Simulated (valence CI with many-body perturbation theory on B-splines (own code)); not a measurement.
## Ac¹⁸⁺: E2, M1 decay

Calculated by valence CI with perturbative core correlation (CI+MBPT): three valence electrons over a frozen Dirac-Fock core [Xe] 4f14, radial functions for each j: 9 s, 9 p, 10 d, 8 f, 5 g, 3 h, 1 i, with the one-electron correlation potential Σ1 (screened to all orders), the two-electron term Σ2, the three-electron term Σ3, Breit, model QED; selected single and double excitations, second order for the rest (own B-spline code, finite nucleus).

No measured levels were compared; by estimate terms of the open shell hold to 2 to 4 % of their energy, and close levels can change places. The list stops below the first excitations out of the core. Only levels of the ground parity were solved; by the run's estimate the other parity begins above the list, which can be wrong where configurations are misplaced.

Lines 1 to 50 of 60 in falling wavelength, among levels below 69.671 eV, chosen from the decays that carry over 1 % of a level's rate. Wavelengths and rates use the calculated energies, so an error of 3000 cm⁻¹ moves a line at 646.3 nm by 19 % and its rate by three times that or more. Electric multipoles are in the length gauge, E1 and E2 with the static RPA response of the core. S is in atomic units (e²a₀⁴ for E2 and M2, e²a₀⁶ for E3), for M1 in squared Bohr magnetons. Weak lines are less certain than strong ones. Lines between different terms over intervals too small for the method are left out, as are lines whose strength nearly cancels. Intervals below about 3000 cm⁻¹, as at the head of this list, are uncertain by tens of per cent. The highest levels of a list are the least certain.

Levels are named by their leading jj configuration (3d3/2^4 stands for four electrons in 3d with j = 3/2), which in mixed levels can hold well under half, so a name can repeat and another be missing. Letters in brackets count levels of one name in rising energy.

```tsv
λ vac (nm)	Upper	Lower	Type	A (s⁻¹)	S (a.u.)
4855	(5d3/2^2 5d5/2) J=9/2	(5d3/2^2 5d5/2) J=7/2	M1	7.11e-02	3.02e+00
646.3	(5d3/2^2 5d5/2) J=7/2	(5d3/2^2 5d5/2) J=5/2 [a]	M1	6.15e+01	4.93e+00
638.9	(5d3/2 5d5/2^2) J=11/2	(5d3/2 5d5/2^2) J=9/2	M1	2.02e+01	2.34e+00
530.3	(5d3/2 5d5/2^2) J=5/2 [b]	(5d3/2 5d5/2^2) J=3/2 [a]	M1	4.84e+01	1.61e+00
305.0	(5d5/2^3) J=3/2	(5d3/2 5d5/2^2) J=3/2 [b]	M1	1.58e+02	6.66e-01
292.8	(5d3/2^2 5d5/2) J=5/2 [b]	(5d3/2^2 5d5/2) J=7/2	M1	3.68e+01	2.05e-01
279.6	(5d3/2 5d5/2^2) J=7/2 [b]	(5d3/2 5d5/2^2) J=7/2 [a]	M1	9.92e+01	6.43e-01
254.3	(5d3/2^2 5d5/2) J=5/2 [b]	(5d3/2^2 5d5/2) J=3/2	M1	2.91e+02	1.07e+00
251.6	(5d3/2 5d5/2^2) J=5/2 [a]	(5d3/2^2 5d5/2) J=5/2 [b]	M1	6.24e+02	2.21e+00
226.3	(5d3/2 5d5/2^2) J=3/2 [b]	(5d3/2 5d5/2^2) J=1/2	M1	3.17e+02	5.45e-01
206.6	(5d3/2 5d5/2^2) J=3/2 [b]	(5d3/2 5d5/2^2) J=3/2 [a]	M1	5.17e+02	6.77e-01
205.9	(5d5/2^3) J=5/2	(5d3/2 5d5/2^2) J=3/2 [b]	M1	4.43e+02	8.60e-01
201.5	(5d3/2^2 5d5/2) J=5/2 [b]	(5d3/2^2 5d5/2) J=5/2 [a]	M1	6.80e+01	1.24e-01
201.4	(5d3/2 5d5/2^2) J=5/2 [b]	(5d3/2^2 5d5/2) J=5/2 [b]	M1	1.07e+03	1.95e+00
200.4	(5d5/2^3) J=9/2	(5d3/2 5d5/2^2) J=11/2	M1	2.83e+02	8.44e-01
195.9	(5d3/2^2 5d5/2) J=5/2 [a]	(5d3/2^3) J=3/2	M1	3.57e+03	5.98e+00
195.2	(5d3/2 5d5/2^2) J=7/2 [a]	(5d3/2^2 5d5/2) J=7/2	M1	1.36e+03	2.99e+00
189.3	(5d3/2 5d5/2^2) J=7/2 [b]	(5d3/2^2 5d5/2) J=5/2 [b]	M1	2.31e+02	4.65e-01
179.7	(5d3/2 5d5/2^2) J=9/2	(5d3/2^2 5d5/2) J=9/2	M1	2.59e+03	5.57e+00
173.3	(5d3/2 5d5/2^2) J=9/2	(5d3/2^2 5d5/2) J=7/2	M1	1.65e+03	3.18e+00
163.0	(5d3/2^2 5d5/2) J=3/2	(5d3/2^3) J=3/2	M1	2.98e+03	1.91e+00
160.6	(5d3/2 5d5/2^2) J=3/2 [a]	(5d3/2^2 5d5/2) J=1/2	M1	9.82e+02	6.03e-01
160.4	(5d5/2^3) J=3/2	(5d3/2 5d5/2^2) J=5/2 [b]	M1	3.12e+02	1.91e-01
152.5	(5d5/2^3) J=9/2	(5d3/2 5d5/2^2) J=9/2	M1	3.80e+03	5.00e+00
150.4	(5d3/2 5d5/2^2) J=1/2	(5d3/2^2 5d5/2) J=1/2	M1	5.66e+03	1.43e+00
150.3	(5d3/2^2 5d5/2) J=7/2	(5d3/2^3) J=3/2	E2	2.84e+00	1.56e-01
149.9	(5d3/2 5d5/2^2) J=7/2 [a]	(5d3/2^2 5d5/2) J=5/2 [a]	M1	6.10e+03	6.10e+00
144.5	(5d3/2^2 5d5/2) J=1/2	(5d3/2^3) J=3/2	M1	1.11e+03	2.48e-01
144.5	(5d3/2^2 5d5/2) J=1/2	(5d3/2^3) J=3/2	E2	1.57e+01	1.77e-01
142.6	(5d3/2 5d5/2^2) J=3/2 [a]	(5d3/2^2 5d5/2) J=3/2	M1	5.76e+03	2.48e+00
140.3	(5d3/2 5d5/2^2) J=11/2	(5d3/2^2 5d5/2) J=9/2	M1	1.85e+03	2.28e+00
138.8	(5d5/2^3) J=9/2	(5d3/2 5d5/2^2) J=7/2 [a]	M1	5.35e+03	5.30e+00
138.4	(5d5/2^3) J=3/2	(5d3/2 5d5/2^2) J=5/2 [a]	M1	3.48e+03	1.37e+00
135.3	(5d3/2 5d5/2^2) J=5/2 [a]	(5d3/2^2 5d5/2) J=7/2	M1	2.35e+02	1.29e-01
134.6	(5d3/2 5d5/2^2) J=1/2	(5d3/2^2 5d5/2) J=3/2	M1	2.96e+02	5.34e-02
133.5	(5d5/2^3) J=5/2	(5d3/2 5d5/2^2) J=7/2 [b]	M1	1.40e+03	7.39e-01
129.9	(5d5/2^3) J=3/2	(5d3/2 5d5/2^2) J=1/2	M1	2.14e+03	6.96e-01
128.0	(5d5/2^3) J=5/2	(5d3/2 5d5/2^2) J=5/2 [b]	M1	2.26e+03	1.06e+00
126.5	(5d3/2 5d5/2^2) J=5/2 [a]	(5d3/2^2 5d5/2) J=3/2	M1	3.01e+03	1.36e+00
126.3	(5d3/2 5d5/2^2) J=3/2 [b]	(5d3/2^2 5d5/2) J=5/2 [b]	M1	3.33e+03	9.94e-01
124.3	(5d3/2 5d5/2^2) J=3/2 [a]	(5d3/2^2 5d5/2) J=5/2 [a]	M1	2.78e+03	7.91e-01
123.2	(5d5/2^3) J=3/2	(5d3/2 5d5/2^2) J=3/2 [a]	M1	3.56e+03	9.88e-01
119.3	(5d3/2 5d5/2^2) J=5/2 [b]	(5d3/2^2 5d5/2) J=7/2	M1	1.71e+03	6.47e-01
117.8	(5d3/2 5d5/2^2) J=7/2 [b]	(5d3/2^2 5d5/2) J=9/2	M1	9.55e+02	4.62e-01
115.0	(5d3/2 5d5/2^2) J=7/2 [b]	(5d3/2^2 5d5/2) J=7/2	M1	9.68e+02	4.36e-01
113.6	(5d5/2^3) J=5/2	(5d3/2 5d5/2^2) J=5/2 [a]	M1	3.45e+03	1.12e+00
111.9	(5d3/2 5d5/2^2) J=5/2 [a]	(5d3/2^2 5d5/2) J=5/2 [a]	M1	4.32e+02	1.35e-01
103.1	(5d5/2^3) J=5/2	(5d3/2 5d5/2^2) J=3/2 [a]	M1	4.07e+03	9.94e-01
100.7	(5d3/2 5d5/2^2) J=5/2 [b]	(5d3/2^2 5d5/2) J=5/2 [a]	M1	2.18e+02	4.96e-02
99.34	(5d3/2^2 5d5/2) J=5/2 [b]	(5d3/2^3) J=3/2	M1	4.27e+02	9.31e-02
```

Timing: the calculation behind this took 71 s of wall time on one thread of Arm Neoverse V2. The host was shared, so the time is rough.
